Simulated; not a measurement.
Values are calculated unless marked as measured or tabulated.
Fr, 87 electrons, occupied as [Rn] 5f0.5 6d0.5 (fractional occupations, a model configuration).

Code: a radial shooting solver on a logarithmic mesh with Libxc functionals. Model: scalar-relativistic Kohn-Sham, r2SCAN, spin-polarised, spherical densities, finite nucleus; open shells are filled with parallel spins first (spin-orbit coupling, left out, can overturn this in heavy ions); meta-GGA in the generalised Kohn-Sham scheme; Fermi nuclear charge, rms radius 5.6951 fm.

Energy parts (Ry):
total: -48502.4505
kinetic: 55796.2102
electron-nucleus: -121778.5896
Hartree: 18336.5835
exchange-correlation: -856.6546

Orbitals (lengths in bohr, moments of r in powers of bohr; <r^-3> diverges for s and p1/2; r(90%) holds 90 % of the orbital's charge):
orbital  occ.  eigenvalue (Ry)  r(90%)    <1/r>     <r^-3>
1s up       1        -7454.982  0.0273    111.3          -
1s down     1        -7454.982  0.0273    111.3          -
2s up       1        -1366.437  0.0970    26.23          -
2s down     1        -1366.437  0.0970    26.23          -
2p up       3        -1155.313  0.0935    22.50      37610
2p down     3        -1155.313  0.0935    22.50      37610
3s up       1        -338.1634   0.235    9.713          -
3s down     1        -338.1634   0.235    9.713          -
3p up       3        -278.4254   0.245    8.648       8946
3p down     3        -278.4254   0.245    8.648       8946
3d up       5        -221.8828   0.230    8.063       1038
3d down     5        -221.8827   0.230    8.063       1038
4s up       1        -82.51313   0.501    4.206          -
4s down     1        -82.51309   0.501    4.206          -
4p up       3        -62.88302   0.541    3.751       2274
4p down     3        -62.88301   0.541    3.750       2274
4d up       5        -41.47510   0.580    3.381      237.7
4d down     5        -41.47506   0.580    3.381      237.7
4f up       7        -18.27845   0.621    3.017      51.00
4f down     7        -18.27839   0.621    3.017      51.00
5s up       1        -16.71457    1.06    1.832          -
5s down     1        -16.71416    1.06    1.832          -
5p up       3        -10.92676    1.21    1.585      480.5
5p down     3        -10.92633    1.21    1.585      480.5
5d up       5         -4.47325    1.52    1.272      38.26
5d down     5         -4.47314    1.52    1.272      38.26
5f up     0.5         -0.01976    34.2  0.04512  0.0001755
6s up       1         -2.29091    2.55   0.7323          -
6s down     1         -2.29050    2.55   0.7331          -
6p up       3         -1.07426    3.29   0.5677      60.58
6p down     3         -1.06806    3.27   0.5705      61.32
6d up     0.5         -0.09553    9.75   0.2324     0.9329

The highest occupied level is 5f up at -0.269 eV. The spin density at the nucleus is -1.771 e/bohr^3 (1s 0.024, 2s -0.066, 3s -0.014, 4s 0.053, 5s -0.127, 6s -1.642). The electron density at the nucleus is 4.457e+06 e/bohr^3 (large components only). Spin moment in Bohr magnetons: 1. The density falls to 0.001 e/bohr^3 at r = 4.39 bohr. Summed over all electrons, <r^2> = 416.6 bohr^2, which gives a Langevin (diamagnetic) susceptibility term of -330 x 10^-6 cm^3/mol.

The run behind this took 0.37 s (wall time) on one thread of Arm Neoverse V2. The host was shared with other jobs, which can slow a run.
